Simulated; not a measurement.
C2H7SSb can be A, `[CH3][SbH][CH2]S`, or B, `C[S][SbH][CH3]`.

Gas-phase electronic energies from the program, PBE0-D4/def2-TZVP geometries. CBS: MP2 limit from def2 TZ/QZ plus the TZ coupled-cluster correction, frozen cores. DFT in def2-TZVPP. B3LYP here is the variant with VWN-RPA as its local correlation; programs differ in this. Elements past krypton have def2 core potentials. For Sb outer-core shells are correlated without core-valence functions, which leaves a few kJ/mol of doubt a bond. One conformer a species, not always the lowest.

(1) Which isomer does CCSD(T)/CBS put lower? Give the gap. (Best estimate.)

(2) Give E(B) − E(A) in kJ/mol with PBE0-D4, PBE-D4, CCSD/def2-TZVPP, CCSD(T)/def2-TZVPP, HF/def2-TZVPP, B2PLYP, B3LYP. (Best estimate.)

Largest T1 diagnostic: 0.012.

Answers

(1) The calculation gave: B, by 68.9 kJ/mol.

(2) The calculation gave: PBE0-D4 -73.7, PBE-D4 -73.3, CCSD/def2-TZVPP -65.5, CCSD(T)/def2-TZVPP -64.4, HF/def2-TZVPP -80.7, B2PLYP -73.2, B3LYP -77.6. None reverses the order clearly.

In def2-TZVPP, CCSD(T) changes the Hartree–Fock value by +16.3 kJ/mol (the triples alone add +1.1 kJ/mol) and MP2 changes it by +15.2 kJ/mol. The D4 term adds +3.0 kJ/mol with B3LYP and +1.6 kJ/mol with PBE0; it sums over pairs of atoms, weighted by their polarisabilities, and B3LYP, whose exchange is more repulsive, gets the larger term.

Wall times of runs on species here (11 atoms): PBE-D4/def2-TZVPP single point (2 runs), 2.2 to 2.9 s each; PBE0-D4/def2-TZVPP single point (2 runs), 2.7 to 3.1 s each; PBE0-D4/def2-TZVP relaxation (2 runs), 36 to 40 s each; CCSD(T)/def2-TZVPP single point (2 runs), 2.5 to 3.2 min each. They ran on 4 threads of AMD EPYC 7B13 or Arm Neoverse V2. The hosts were shared, so the times are rough. The program was a development build.
